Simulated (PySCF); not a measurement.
# Computed properties of Si(I)2(Me)(OH) (CH4I2OSi), SMILES C[Si](O)(I)I

CH₄I₂OSi, SMILES O[Si](I)(I)C. The structure is a stationary point at B3LYP-D3(BJ)/def2-SVP. This is a generated structure with no PubChem entry under its InChIKey; it may be hypothetical. The def2 effective core potentials stand for the cores of I; spin–orbit coupling is left out. The values are those of a single conformer. All values are computed for the isolated molecule unless a solvent is named; none is compared with measurement here.

**Structure.** The optimised structure has Cs symmetry. All 21 harmonic modes at B3LYP-D3(BJ)/def2-SVP (PySCF) are real, so it is a minimum. With heavy atoms numbered as in [CH3:1][Si:2]([OH:3])([I:4])[I:5], the shortest bond between them is Si2–O3 at 1.654 Å and the longest Si2–I5 at 2.478 Å.

**Vibrations.** The strongest infrared lines (harmonic, unscaled, degenerate partners summed) lie at 846 cm⁻¹ (269 km/mol, H 70 %, O 11 %, C 10 %, Si 9 %), 402 cm⁻¹ (242 km/mol, Si 77 %, H 9 %), 3861 cm⁻¹ (124 km/mol, H 94 %). The softest mode is at 83 cm⁻¹ and the zero-point energy is 33.4 kcal/mol.

**Electronic structure.** PBE0/def2-TZVP (PySCF) places the frontier levels at -7.46 and -1.18 eV, a gap of 6.28 eV, and gives a dipole moment of 0.96 D and a mean polarisability of 104.9 bohr³. PBE/def2-TZVP (PySCF) at the same geometry gives -6.33 and -1.98 eV, so its gap is 1.93 eV narrower. An orbital gap is neither the optical nor the fundamental gap.

**Excitations.** TDDFT-M06-2X/def2-SVPD (PySCF) has S1 at 5.06 eV (245 nm, f = 0.038, weak); the most intense of the 10 singlets computed lies at 7.06 eV (f = 0.13). T1 (TDA) is at 4.66 eV. TDDFT-PBE/def2-SVPD (PySCF) puts S1 at 4.44 eV. No vertical singlet excitation falls in the visible range (under 3.1 eV).
